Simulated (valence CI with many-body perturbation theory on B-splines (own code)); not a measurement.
## Energy levels of Sg⁷⁴⁺

Level of theory: relativistic CI+MBPT: four valence electrons over a frozen Dirac-Fock core [Ar] 3d10, a basis of 11 s, 11 p, 10 d, 8 f, 5 g, 2 h functions for each j, with the one-electron correlation potential Σ1, the two-electron term Σ2, the three-electron term Σ3, Breit, model QED; selected CI, second order for the rest, scaled by the run's own slope (own B-spline code, finite nucleus).

No measured spectrum was set against this ion. As an estimate, large intervals hold to a few tenths of a per cent, small ones and those within an open d or f shell to about a per cent. Among the levels kept, up to 590 cm⁻¹ of a level comes from second order outside the variational space, and about a tenth of that is noise between levels of different J, which matters for small intervals.

Levels 136 to 170 of 170, with energies above the lowest level, (4s^2 4p1/2^2) J=0. "Leading %" is the weight of the configuration and term that name the level; weights of strongly mixed levels are sums over their largest components and can fall short. In the jj column 3d3/2^4 stands for four electrons in 3d with j = 3/2. Lifetimes count E1, E2, E3, M1 and M2 decay at the calculated energies, and are blank where another channel may lead or the interval is too uncertain; long ones can be off by a factor of two.

| No. | Configuration | Term | J | E (× 10³ cm⁻¹) | Leading % | Second component | g | Lifetime | Leading jj |
| --- | --- | --- | --- | --- | --- | --- | --- | --- | --- |
| 136 | 4s 4p2 4f | 3D° | 1 | 18553 | 47 | 11 % 4s 4p2 4f 1P° | 0.834 | 54.9 fs | 4s 4p1/2 4p3/2 4f5/2 (66 %) |
| 137 | 4s 4p2 4f | 3H° | 6 | 18595 | 64 | 36 % 4s 4p2 4f 5G° | 1.214 | 1.53 ps | 4s 4p1/2 4p3/2 4f7/2 (99 %) |
| 138 | 4s 4p2 4f | 1F° | 3 | 18610 | 11 | 9 % 4s 4p 4d2 3G° | 1.007 | 53.3 fs | 4s 4p1/2 4p3/2 4f5/2 (56 %) |
| 139 | 4s 4p2 4f | 3F° | 2 | 18615 | 35 | 25 % 4s 4p2 4f 3D° | 1.007 | 390 fs | 4s 4p1/2 4p3/2 4f7/2 (87 %) |
| 140 | 4s 4p2 4f | 3F° | 4 | 18630 | 57 | 12 % 4s 4p2 4f 1G° | 1.182 | 644 fs | 4s 4p1/2 4p3/2 4f7/2 (91 %) |
| 141 | 4s 4p2 4f | 3G° | 5 | 18633 | 60 | 16 % 4s 4p2 4f 1H° | 1.177 | 1.15 ps | 4s 4p1/2 4p3/2 4f7/2 (88 %) |
| 142 | 4p2 4d2 | 3F | 2 | 18654 | 40 | 21 % 4p2 4d2 5G | 0.771 | 2.15 ps | 4p1/2^2 4d3/2^2 (99 %) |
| 143 | 4s 4p2 4f | 1F° | 3 | 18665 | 33 | 20 % 4s 4p2 4f 3D° | 1.091 | 492 fs | 4s 4p1/2 4p3/2 4f7/2 (94 %) |
| 144 | 4s 4p2 4f | 1D° | 2 | 18721 | 42 | 21 % 4s 4p2 4f 3F° | 0.958 | 435 fs | 4s 4p1/2 4p3/2 4f7/2 (93 %) |
| 145 | 4s 4p2 4f | 1P° | 1 | 18760 | 42 | 36 % 4s 4p2 4f 3D° | 0.885 | 910 fs | 4s 4p1/2 4p3/2 4f7/2 (92 %) |
| 146 | 4s 4p2 4f | 1G° | 4 | 18778 | 35 | 20 % 4s 4p2 4f 3G° | 1.075 | 95.4 fs | 4s 4p1/2 4p3/2 4f7/2 (89 %) |
| 147 | 4s 4p2 4f | 3G° | 5 | 18780 | 39 | 28 % 4s 4p2 4f 1H° | 1.087 | 88.8 fs | 4s 4p1/2 4p3/2 4f7/2 (95 %) |
| 148 | 4s 4p2 4f | 3D° | 3 | 18784 | 45 | 13 % 4s 4p2 4f 3G° | 1.130 | 77.4 fs | 4s 4p1/2 4p3/2 4f7/2 (86 %) |
| 149 | 4p2 4d2 | 3P | 0 | 18785 | 59 | 24 % 4p2 4d2 5D |  | 2.06 ps | 4p1/2^2 4d3/2^2 (99 %) |
| 150 | 4s 4p2 4f | 3G° | 4 | 18796 | 31 | 24 % 4s 4p2 4f 3F° | 1.153 | 56.4 fs | 4s 4p1/2 4p3/2 4f7/2 (97 %) |
| 151 | 4s 4p2 4f | 3P° | 2 | 18813 | 39 | 28 % 4s 4p2 4f 3D° | 1.229 | 89.5 fs | 4s 4p1/2 4p3/2 4f7/2 (93 %) |
| 152 | 4s 4p2 4f | 3F° | 3 | 18849 | 38 | 21 % 4s 4p2 4f 1F° | 1.101 | 60.4 fs | 4s 4p1/2 4p3/2 4f7/2 (96 %) |
| 153 | 4s2 4d 4f | 3H° | 4 | 19025 | 78 | 14 % 4s2 4d 4f 1G° | 0.830 | 42.4 fs | 4s^2 4d3/2 4f5/2 (94 %) |
| 154 | 4s2 4d 4f | 3F° | 2 | 19082 | 54 | 30 % 4s2 4d 4f 1D° | 0.825 | 37.8 fs | 4s^2 4d3/2 4f5/2 (93 %) |
| 155 | 4s2 4d 4f | 3G° | 3 | 19162 | 68 | 20 % 4s2 4d 4f 1F° | 0.821 | 40.0 fs | 4s^2 4d3/2 4f5/2 (94 %) |
| 156 | 4s 4p 4d2 | 5D° | 4 | 19187 | 31 | 17 % 4s 4p 4d2 5F° | 1.288 | 248 fs | 4s 4p1/2 4d5/2^2 (94 %) |
| 157 | 4s 4p 4d2 | 3D° | 2 | 19245 | 26 | 18 % 4s 4p 4d2 3P° | 1.341 | 280 fs | 4s 4p1/2 4d5/2^2 (96 %) |
| 158 | 4s2 4d 4f | 3D° | 1 | 19248 | 43 | 32 % 4s2 4d 4f 1P° | 0.868 | 38.8 fs | 4s^2 4d3/2 4f5/2 (94 %) |
| 159 | 4s 4p 4d2 | 3G° | 5 | 19278 | 38 | 20 % 4s 4p 4d2 5G° | 1.200 | 302 fs | 4s 4p1/2 4d5/2^2 (94 %) |
| 160 | 4s 4p 4d2 | 3D° | 3 | 19341 | 29 | 23 % 4s 4p 4d2 3F° | 1.214 | 280 fs | 4s 4p1/2 4d5/2^2 (96 %) |
| 161 | 4s 4p 4d2 | 3P° | 0 | 19376 | 75 | 18 % 4s 4p 4d2 5D° |  | 297 fs | 4s 4p1/2 4d5/2^2 (98 %) |
| 162 | 4s 4p 4d2 | 3G° | 4 | 19400 | 28 | 17 % 4s 4p 4d2 1G° | 1.062 | 257 fs | 4s 4p1/2 4d5/2^2 (94 %) |
| 163 | 4s 4p 4d2 | 3F° | 2 | 19406 | 26 | 23 % 4s 4p 4d2 1D° | 1.051 | 257 fs | 4s 4p1/2 4d5/2^2 (95 %) |
| 164 | 4s 4p 4d2 | 3D° | 3 | 19417 | 31 | 15 % 4s 4p 4d2 3F° | 1.143 | 176 fs | 4s 4p1/2 4d5/2^2 (84 %) |
| 165 | 4s 4p 4d2 | 3P° | 1 | 19420 | 30 | 22 % 4s 4p 4d2 3D° | 1.165 | 240 fs | 4s 4p1/2 4d5/2^2 (96 %) |
| 166 | 4s2 4d 4f | 3G° | 4 | 19421 | 35 | 28 % 4s2 4d 4f 1G° | 1.062 | 40.5 fs | 4s^2 4d3/2 4f7/2 (92 %) |
| 167 | 4s2 4d 4f | 3F° | 3 | 19469 | 43 | 28 % 4s2 4d 4f 3D° | 1.140 | 40.8 fs | 4s^2 4d3/2 4f7/2 (82 %) |
| 168 | 4s2 4d 4f | 3H° | 5 | 19473 | 63 | 22 % 4s2 4d 4f 1H° | 1.035 | 46.4 fs | 4s^2 4d3/2 4f7/2 (91 %) |
| 169 | 4s 4p 4d2 | 3P° | 1 | 19487 | 47 | 19 % 4s 4p 4d2 1P° | 1.290 | 267 fs | 4s 4p1/2 4d5/2^2 (97 %) |
| 170 | 4s2 4d 4f | 3P° | 2 | 19517 | 51 | 29 % 4s2 4d 4f 3D° | 1.296 | 39.2 fs | 4s^2 4d3/2 4f7/2 (92 %) |

Where two levels of one J and parity lie close, their mixing, g and order are uncertain.

Time and hardware: the calculation behind this took 2.6 min (wall time) on one thread of Arm Neoverse V1. The host was shared, so the time is rough.
